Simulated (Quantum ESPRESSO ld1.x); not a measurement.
All-electron atom: Hf III in [Xe] 4f13.5 5d2 6s0.5 (fractional occupations, a model configuration). Calculated with ld1.x of Quantum ESPRESSO 7.5: scalar-relativistic Kohn-Sham, LDA (Slater exchange, Perdew-Zunger correlation), spin-polarised, spherical densities, point nucleus; open shells are filled with parallel spins first.

Radial electron density D(r) = 4 pi r^2 rho(r):

| r (bohr) | D(r) (e/bohr) | spin D(r) |
|---|---|---|
| 0.003162 | 35.30 | 0.00101 |
| 0.003651 | 42.01 | 0.00118 |
| 0.004251 | 49.87 | 0.00137 |
| 0.004949 | 58.39 | 0.00155 |
| 0.005761 | 67.25 | 0.00171 |
| 0.006707 | 76.03 | 0.00182 |
| 0.007808 | 84.14 | 0.00185 |
| 0.009089 | 90.91 | 0.00175 |
| 0.0105 | 95.48 | 0.00152 |
| 0.01222 | 97.83 | 0.00110 |
| 0.01423 | 97.46 | 0.000520 |
| 0.01656 | 94.78 | -0.000177 |
| 0.01928 | 90.89 | -0.000852 |
| 0.02245 | 87.60 | -0.00128 |
| 0.02613 | 87.07 | -0.00113 |
| 0.03018 | 90.74 | -0.0000776 |
| 0.03513 | 99.50 | 0.00243 |
| 0.0409 | 111.8 | 0.00681 |
| 0.04761 | 123.8 | 0.0135 |
| 0.05543 | 131.0 | 0.0230 |
| 0.06453 | 129.7 | 0.0357 |
| 0.07512 | 120.4 | 0.0520 |
| 0.08676 | 108.9 | 0.0707 |
| 0.101 | 101.1 | 0.0923 |
| 0.1176 | 103.1 | 0.113 |
| 0.1369 | 112.3 | 0.129 |
| 0.1593 | 119.3 | 0.143 |
| 0.1855 | 113.8 | 0.171 |
| 0.216 | 94.76 | 0.243 |
| 0.2494 | 73.39 | 0.375 |
| 0.2904 | 60.15 | 0.580 |
| 0.338 | 61.07 | 0.797 |
| 0.3935 | 68.34 | 0.936 |
| 0.4581 | 69.98 | 0.931 |
| 0.5333 | 61.04 | 0.796 |
| 0.6209 | 45.92 | 0.626 |
| 0.717 | 32.55 | 0.532 |
| 0.8347 | 23.10 | 0.560 |
| 0.9717 | 17.77 | 0.707 |
| 1.131 | 14.15 | 0.913 |
| 1.317 | 10.70 | 1.11 |
| 1.533 | 7.316 | 1.23 |
| 1.785 | 4.518 | 1.24 |
| 2.061 | 2.684 | 1.15 |
| 2.4 | 1.518 | 0.954 |
| 2.794 | 0.8607 | 0.695 |
| 3.252 | 0.4703 | 0.433 |
| 3.786 | 0.2290 | 0.223 |
| 4.408 | 0.09203 | 0.0912 |
| 5.131 | 0.02877 | 0.0287 |
| 5.926 | 0.007258 | 0.00725 |
| 6.899 | 0.001212 | 0.00121 |
| 8.031 | 0.0001365 | 0.000137 |

D(r) has 4 maxima, at r = 0.0129, 0.0586, 0.163, 0.437 bohr, and minima at 0.0247, 0.106, 0.310 bohr, inside which lie 1.90, 11.10, 29.86 electrons.

The run behind this took 1.9 s on one thread (processor not recorded).
